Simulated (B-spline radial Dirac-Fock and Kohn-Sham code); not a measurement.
Hs⁶⁺: K-LL lines in intermediate coupling

System: hassium as Hs⁶⁺ in the configuration [Rn] 5f14 6d2 (predicted ground configuration).

Model: Dirac-Fock energy differences between relaxed states, corrected for Breit and QED terms. Program: a radial B-spline solver. The two-hole levels come from diagonalising the Coulomb interaction among the jj configurations; intensities are independent-particle Coulomb rates. Kinetic energies are from the vacuum level. Correlation and solid-state effects are left out. Open outer shells are spectators and are not coupled to the holes. The rates lack the Breit term, which in heavy atoms raises K-L1L1 and K-L1L2. Labels follow the leading weight; the literature often keeps the label of the LS limit.

```tsv
kinetic energy (eV)	J	leading jj holes (weight)	leading LS term (weight)
102965.3	0	L1L1 (1.00)	¹S0 (1.00)
104017.7	1	L1L2 (1.00)	³P1 (0.66)
104084.1	0	L1L2 (1.00)	³P0 (1.00)
104919.1	0	L2L2 (1.00)	³P0 (0.66)
112749.3	1	L1L3 (1.00)	¹P1 (0.66)
112887.2	2	L1L3 (1.00)	³P2 (1.00)
113798.2	2	L2L3 (1.00)	¹D2 (0.67)
113834.8	1	L2L3 (1.00)	³P1 (1.00)
122514.5	0	L3L3 (1.00)	¹S0 (0.66)
122594.2	2	L3L3 (1.00)	³P2 (0.67)
```

The intensity is shared as follows: 104017.7 eV 31.8 %, 113798.2 eV 22.3 %, 102965.3 eV 20.2 %, 112749.3 eV 8.0 %, 104084.1 eV 7.0 %, 122594.2 eV 5.0 %, 112887.2 eV 3.1 %, 104919.1 eV 2.0 %, 122514.5 eV 0.3 %, 113834.8 eV 0.3 %.

The strongest line, by its leading LS label ³P1, lies at 104017.7 eV. The mean weight of the leading component is 1.00 in jj and 0.80 in LS coupling, so jj labels describe these levels better.

Values without a named source are computed, but for edge energies of neutral atoms, which are taken from tables.
